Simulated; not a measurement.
Values are calculated unless marked as measured or tabulated.
All-electron atom: Ac4+ in [Hg] 6p5. Level of theory: Dirac Kohn-Sham, PBE, spin-unpolarised, spherical densities, finite nucleus; open shells are shared between the two j in proportion to 2j + 1; Fermi nuclear charge, rms radius 5.6697 fm (a radial shooting solver on a logarithmic mesh with Libxc functionals).

Unscreened Slater integrals over Kohn-Sham orbitals (hartree). Large and small components are both included. Empty in this configuration: 5f5/2.

F0(6p3/2,6p3/2): 0.46682
F2(6p3/2,6p3/2): 0.25775
F0(6p3/2,6p1/2): 0.48919
G2(6p3/2,6p1/2): 0.25804
F0(6p3/2,6s1/2): 0.50862
G1(6p3/2,6s1/2): 0.30951
F0(6p3/2,5d5/2): 0.56571
F2(6p3/2,5d5/2): 0.19190
G1(6p3/2,5d5/2): 0.058357
G3(6p3/2,5d5/2): 0.055868
F0(6p3/2,5f5/2): 0.50607
F2(6p3/2,5f5/2): 0.24146
G2(6p3/2,5f5/2): 0.17821
G4(6p3/2,5f5/2): 0.12995
F0(6p1/2,6p1/2): 0.51705
F0(6p1/2,6s1/2): 0.54181
G1(6p1/2,6s1/2): 0.37291
F0(6p1/2,5d5/2): 0.61686
G3(6p1/2,5d5/2): 0.082205
F0(6p1/2,5f5/2): 0.54050
G2(6p1/2,5f5/2): 0.21599
F0(6s1/2,6s1/2): 0.57196
F0(6s1/2,5d5/2): 0.66870
G2(6s1/2,5d5/2): 0.12682
F0(6s1/2,5f5/2): 0.57298
G3(6s1/2,5f5/2): 0.20181
F0(5d5/2,5d5/2): 0.92601
F2(5d5/2,5d5/2): 0.49117
F4(5d5/2,5d5/2): 0.33363
F0(5d5/2,5f5/2): 0.69615
F2(5d5/2,5f5/2): 0.31566
F4(5d5/2,5f5/2): 0.19821
G1(5d5/2,5f5/2): 0.36155
G3(5d5/2,5f5/2): 0.22155
G5(5d5/2,5f5/2): 0.15723
F0(5f5/2,5f5/2): 0.58064
F2(5f5/2,5f5/2): 0.28900
F4(5f5/2,5f5/2): 0.18718

Time and hardware: the calculation behind this needed 0.2 s (wall time) on one thread of Arm Neoverse V2. The host was shared with other jobs.
